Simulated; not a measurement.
Input:

Input:
```yaml
crystal:
  periodic: [false, false, false]
  atoms:
    - {symbol: C, position_ang: [2.30113124, -0.67248191, -0.54409755]}
    - {symbol: C, position_ang: [1.24316614, 0.40795028, -0.88053814]}
    - {symbol: C, position_ang: [0.31318285, 0.77660995, 0.22907681]}
    - {symbol: C, position_ang: [-0.93249085, 0.19919952, 0.47988244]}
    - {symbol: C, position_ang: [-1.77589449, 0.44169484, 1.55905621]}
    - {symbol: C, position_ang: [-1.45830311, -0.80354771, -0.53992950]}
    - {symbol: H, position_ang: [2.90714781, -0.35299621, 0.30895553]}
    - {symbol: H, position_ang: [2.97822005, -0.87595553, -1.39092307]}
    - {symbol: H, position_ang: [1.81176607, -1.60810127, -0.26039411]}
    - {symbol: H, position_ang: [0.69079812, 0.05366889, -1.76147532]}
    - {symbol: H, position_ang: [1.80140125, 1.29323566, -1.23055398]}
    - {symbol: H, position_ang: [0.70133519, 1.48172856, 0.96250031]}
    - {symbol: H, position_ang: [-2.74622066, -0.03373820, 1.63072658]}
    - {symbol: H, position_ang: [-1.50393061, 1.14034871, 2.34416856]}
    - {symbol: H, position_ang: [-2.46174645, -1.13652897, -0.26830292]}
    - {symbol: H, position_ang: [-0.81616325, -1.68861569, -0.61067873]}
    - {symbol: H, position_ang: [-1.50735838, -0.36959567, -1.54472432]}
basis:
  gaussian:
    orbitals: 6-31G*
total_charge: -1
magnetization: {spin_polarized: false}
correlation: {method: ccsd_t, electrons: outside_noble_gas}
```

Task: Which total energy does the run end on?

Result: -234.38598 Eh (CCSD(T)/6-31G*).
